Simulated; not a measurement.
Reaction (formal exchange of groups at the Si–S bond): `[SiH3]S[SiH2]S` + `OCF` → `OC(F)[SiH2]S` + `[SiH3]S`

Calculated with an electronic-structure code (gas phase, PBE0-D4/def2-TZVP geometries, no zero-point term in ΔE). CCSD(T)/CBS adds triple-zeta CCSD(T) − MP2 to the extrapolated MP2 energy (def2 sets, frozen cores). DFT in def2-TZVPP. B3LYP here is the variant with VWN-RPA as its local correlation; programs differ in this. Each species was taken in one conformer, which may not be the lowest.

(1) Is it downhill or uphill in electronic energy at CCSD(T)/CBS, and by how much? (An estimate is asked.)

(2) What do these levels give: r2SCAN-D4, PBE, r2SCAN, PBE0, B3LYP, HF/def2-TZVPP, MP2/def2-TZVPP, SCS-MP2/def2-TZVPP, CCSD(T)/def2-TZVPP, HF/def2-QZVPP, MP2/def2-QZVPP, HF/CBS(def2)? (Estimate.)

Largest T1 diagnostic among the species: 0.012.

## Answers

(1) Computed: Uphill: ΔE = +89.0 kJ/mol.

(2) The program gave: r2SCAN-D4 84.5, PBE 77.9, r2SCAN 83.6, PBE0 85.0, B3LYP 77.9, HF/def2-TZVPP 92.3, MP2/def2-TZVPP 94.4, SCS-MP2/def2-TZVPP 91.0, CCSD(T)/def2-TZVPP 85.9, HF/def2-QZVPP 92.5, MP2/def2-QZVPP 96.3, HF/CBS(def2) 92.6 kJ/mol.

From PBE to PBE0 (25 % exact exchange), in def2-TZVPP and without D4, ΔE moves by +7.2 kJ/mol. The D4 term adds +6.4 kJ/mol with B3LYP and +3.6 kJ/mol with PBE0; it sums over pairs of atoms, weighted by their polarisabilities, and B3LYP, whose exchange is more repulsive, gets the larger term.

Wall-clock times of runs on species here (6 to 10 atoms): PBE0-D4/def2-TZVPP single point (4 runs), 0.9 to 2.5 s each; MP2/def2-QZVPP single point (4 runs), 4.3 to 17 s each; PBE0-D4/def2-TZVP relaxation (4 runs), 6.5 to 30 s each; CCSD(T)/def2-TZVPP single point (4 runs), 7.5 s to 2.1 min each. They ran on 2 to 4 threads of Arm Neoverse V2 or Intel Xeon Platinum 8559C (where recorded). Some hosts were shared, so the times are rough. The program was a development build.
